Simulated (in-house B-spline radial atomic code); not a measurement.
Radial electron density of Es8+, [Rn] 5f5. All numbers are computed (scalar-relativistic (X2C) LC-wPBE, spin-polarised, spherical fractional occupations, exact exchange averaged over the configuration; Fermi nucleus of rms radius 5.85048 fm) with a B-spline radial code for spherical atoms, not measured.

One-electron X2C: radii and densities carry no picture-change correction, so inner-shell <1/r> comes out high (for 1s by about 2 % at Z = 33, 5 % at 54, 10 % at 75, 30 % at 118) and <r> low.

Columns: r (bohr), 4πr²n(r) (electrons per bohr), bar.

```
0.000202    10.19 ##
 0.00025    13.12 ###
 0.00031    16.79 ####
0.000385    21.34 #####
0.000477    26.87 ######
0.000591    33.61 #######
0.000732    41.73 #########
0.000907    51.43 ###########
 0.00112    62.62 ##############
 0.00139    75.79 #################
 0.00173    90.72 ####################
 0.00214    106.4 ########################
 0.00265    122.4 ###########################
 0.00329    137.7 ###############################
 0.00407    150.2 #################################
 0.00505    158.5 ###################################
 0.00625    160.5 ####################################
 0.00775    155.7 ###################################
  0.0096    145.3 ################################
  0.0119    133.5 ##############################
  0.0147      127 ############################
  0.0183    132.8 #############################
  0.0227    153.1 ##################################
  0.0281    180.3 ########################################
  0.0348    198.5 ############################################
  0.0431    193.5 ###########################################
  0.0534    170.4 ######################################
  0.0662    155.9 ###################################
  0.0821    170.5 ######################################
   0.102      193 ###########################################
   0.126    180.5 ########################################
   0.156      139 ###############################
   0.194    123.4 ###########################
    0.24    141.4 ###############################
   0.297    134.3 ##############################
   0.368    89.22 ####################
   0.457    56.07 ############
   0.566    49.87 ###########
   0.701    42.59 #########
   0.869    28.83 ######
    1.08    18.96 ####
    1.33    12.51 ###
    1.65    6.063 #
    2.05    1.756 
    2.54   0.2777 
    3.15   0.0206 
     3.9 0.0006161 
    4.83 6.411e-06
```

On this grid the curve has 4 maxima, near 0.00625, 0.0348, 0.102, 0.24 bohr.

The 5f up radial function P(r) = rR(r), positive near the nucleus:

```csv
r (bohr),P
0.0183,0.002196
0.0281,0.009149
0.0431,0.03442
0.0662,0.1119
0.102,0.2932
0.156,0.5433
0.24,0.5844
0.368,0.03952
0.566,-0.8347
0.869,-1.132
1.33,-0.6848
2.05,-0.1816
3.15,-0.01571
```

The calculation behind this needed 5.6 s of wall time on one thread (processor not recorded).
